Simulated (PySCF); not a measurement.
Radial density of Th⁷⁸⁺ (thorium, charge +78)

BLYP, [Ne] 3s2, closed-shell 1S. All numbers are calculated (PySCF 2.14, scalar relativity by spin-free X2C-1e, in an even-tempered Gaussian basis (16 s from 28 bohr⁻², ratio 2.5; 12 p from 37 bohr⁻², ratio 2.5; 4 d from 130 bohr⁻², ratio 2.7; 4 f from 200 bohr⁻², ratio 2.7)).

```
r (bohr)  4πr²ρ (e/bohr)
  0.0161           103.3
  0.0270           115.3
  0.0455           146.3
  0.0765           66.68
   0.129           23.32
   0.216           4.415
   0.364         0.04693
```

Densities and radii are taken from the X2C orbitals without a picture-change correction, which distorts them close to the nucleus.

Spin-orbit coupling, which splits the p, d and f shells strongly at this Z, is absent.
